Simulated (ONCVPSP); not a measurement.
**Pseudopotential generation for Ca: ONCV, PBE, scalar-relativistic.**

| Item | Value |
| --- | --- |
| Element | calcium |
| Generator | ONCVPSP 4.0.1 |
| Type | optimised norm-conserving Vanderbilt (ONCV) |
| Functional | PBE |
| Relativity | scalar-relativistic |
| Frozen core | [Ne] |
| Valence charge | 10 |
| Reference configuration | 3s2 3p6 4s2 |
| Partial waves | 3s+4s: rc 1.60 bohr, ncon 3, nbas 6, qcut 8.8 1/bohr, 2 projectors; 3p: rc 2.00 bohr, ncon 4, nbas 7, qcut 6.8 1/bohr, 3 projectors, debl 3.9 Ha; d scattering state at 0.05 Ha: rc 2.15 bohr, ncon 4, nbas 8, qcut 5.3 1/bohr, 2 projectors, debl 3.4 Ha |
| Local potential | polynomial inside 1.15 bohr (lpopt 5, dvloc0 0 Ha) |
| Core correction | polynomial model core, fcfact 0.45 |

In the d channel the program set the typed energies aside and used -0.072, 3.328 Ha.

All-electron outer shells of the reference configuration (PBE, scalar-relativistic, ld1.x):

```tsv
shell	level (eV)	outermost node (bohr)	outermost maximum (bohr)
3s	-47.09	0.45	0.99
3p	-28.01	0.42	1.04
4s	-3.77	1.43	3.42
```

Results:

| Property | Result |
| --- | --- |
| Cutoffs needed | 23 Ha and 28 Ha (the cutoffs (Ha) at which the residual kinetic energy of the hardest occupied pseudo-wave falls to 1 and 0.1 mHa per electron) The cutoffs count occupied waves only; projector 2 of the d channel, the hardest unoccupied one, needs 63 Ha at the loose tolerance. |
| Ghost test | no bound ghost flagged; no localised positive-energy state flagged |
| Largest excitation error | +1.2 meV (all-electron minus pseudo) for 3s2 3p5 4s2, out of 4 test configurations |
| rms error of d²Exc/dni dnj | 1.16 mHa without and 0.20 mHa with the model core |

Generation and tests took about 3.2 s on one core of a shared server CPU.
